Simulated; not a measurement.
Reactions of CH₅BO₂, SMILES `COBO`.

Gas-phase electronic energies from the program, PBE0-D4/def2-TZVP geometries. CCSD(T)/CBS is the MP2 limit (def2-TZVPP, def2-QZVPP) plus CCSD(T) − MP2 in def2-TZVPP, frozen cores. This one scheme is used for every species, atoms too. Functionals use def2-TZVPP. Open shells (•) are unrestricted, without spin–orbit coupling. Spin–orbit coupling would lower the free atoms: a little for F. Scalar relativity is left out up to krypton. One conformer a species, not always the lowest.

```json
{"reaction": "`COBO` + `[NH2][Al]([NH2])[SH]` → `COB(O)S` + `[NH2][AlH][NH2]`", "PBE0-D4 (kJ/mol)": "49", "CCSD(T)/CBS(def2) (kJ/mol)": "53"}
{"reaction": "`COBO` + `CC(C)BN` → `COB(O)C(C)C` + `BN`", "PBE0-D4 (kJ/mol)": "2", "CCSD(T)/CBS(def2) (kJ/mol)": "1"}
{"reaction": "`COBO` + `[SiH3]`• → `CO[B]O`• + SiH₄", "PBE0-D4 (kJ/mol)": "69", "CCSD(T)/CBS(def2) (kJ/mol)": "69"}
{"reaction": "`COBO` + `C=O` → `COBC=O` + H₂O", "PBE0-D4 (kJ/mol)": "136", "CCSD(T)/CBS(def2) (kJ/mol)": "132"}
{"reaction": "`COBO` + F• → `CO[B]O`• + H–F", "PBE0-D4 (kJ/mol)": "-116", "CCSD(T)/CBS(def2) (kJ/mol)": "-120"}
{"reaction": "`COBO` + `C[BH][AlH][SiH2]C` → `CBBOC` + `C[SiH2][AlH][OH]`", "PBE0-D4 (kJ/mol)": "-3", "CCSD(T)/CBS(def2) (kJ/mol)": "-12"}
{"reaction": "`COBO` + `[CH3][ZnH]` → `CO[BH][ZnH]` + CH₃OH", "PBE0-D4 (kJ/mol)": "244", "CCSD(T)/CBS(def2) (kJ/mol)": "249"}
{"reaction": "`COBO` + NH₃ → `NBO` + CH₃OH", "PBE0-D4 (kJ/mol)": "22", "CCSD(T)/CBS(def2) (kJ/mol)": "26"}
{"reaction": "`COBO` + `C[O][Zn][OH]` → `C[O][Zn][O]C` + `OBO`", "PBE0-D4 (kJ/mol)": "11", "CCSD(T)/CBS(def2) (kJ/mol)": "14"}
{"reaction": "`COBO` + `CC(O)(O)O` → `CBOC` + `OC(O)(O)O`", "PBE0-D4 (kJ/mol)": "107", "CCSD(T)/CBS(def2) (kJ/mol)": "117"}
```

Largest T1 diagnostic: 0.017, for `C[O][Zn][OH]`.

Wall times of runs on species here (2 to 18 atoms): PBE0-D4/def2-TZVPP single point (28 runs), 0.15 to 5.5 s each on 2 to 4 threads, plus one NVIDIA H100 GPU for one of the runs; PBE0-D4/def2-TZVP vibrational analysis (22 runs), 0.8 s to 3.7 min each on 2 to 4 threads. They ran on various AMD EPYC, Arm Neoverse and Intel Xeon processors (where recorded). Some hosts and some GPUs were shared, so the times are rough. The program was a development build.
